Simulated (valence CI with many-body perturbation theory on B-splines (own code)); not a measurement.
Energy levels of Ra⁶⁶⁺

Calculated by configuration interaction combined with many-body perturbation theory (CI+MBPT): four valence electrons over a frozen Dirac-Fock core [Ar], a basis of 9 s, 9 p, 10 d, 8 f, 5 g, 3 h, 1 i functions for each j, with the one-electron correlation potential Σ1 (screened to all orders), the two-electron term Σ2, the three-electron term Σ3, Breit, model QED; selected single and double excitations, second order for the rest (own B-spline code, finite nucleus).

The last digits are not significant, and no measured levels were compared; by estimate large intervals hold to a few tenths of a per cent, small ones and those within an open d or f shell to about a per cent. The list stops below the first excitations out of the core. Only levels of the ground parity were solved; by the run's estimate the other parity begins above the list, which can be wrong where configurations are misplaced.

Levels 1 to 5 of 5, with energies above the lowest level, (3d3/2^4) J=0. "Leading %" is the weight of the configuration and term that name the level; weights of strongly mixed levels are sums over their largest components and can fall short. In the jj column 3d3/2^4 stands for four electrons in 3d with j = 3/2. Lifetimes count E1, E2, E3, M1 and M2 decay at the calculated energies, and are blank where another channel may lead or the interval is too uncertain; long ones can be off by a factor of two.

| No. | Configuration | Term | J | E (eV) | Leading % | Second component | Lifetime | Leading jj |
| --- | --- | --- | --- | --- | --- | --- | --- | --- |
| 1 | 3d4 | 3P | 0 | 0.00 | 62 | 22 % 3d4 5D |  | 3d3/2^4 (100 %) |
| 2 | 3d4 | 5D | 1 | 154.11 | 53 | 47 % 3d4 3P | 22.8 ns | 3d3/2^3 3d5/2 (100 %) |
| 3 | 3d4 | 3F | 4 | 167.82 | 27 | 27 % 3d4 1G |  | 3d3/2^3 3d5/2 (100 %) |
| 4 | 3d4 | 5D | 2 | 173.90 | 24 | 21 % 3d4 1D | 17.1 μs | 3d3/2^3 3d5/2 (99 %) |
| 5 | 3d4 | 3F | 3 | 177.61 | 32 | 20 % 3d4 3G |  | 3d3/2^3 3d5/2 (99 %) |

The ionisation energy to 3d3 2D_3/2 of the next ion comes out as 7725.3 eV (NIST: 7720 ± 40 eV (theoretical)). All 5 levels together are meant to be complete up to 305.04 eV.

Cost: the run behind this took 76 s (wall time) on one thread of Arm Neoverse V1. The host was shared, so the time is rough.
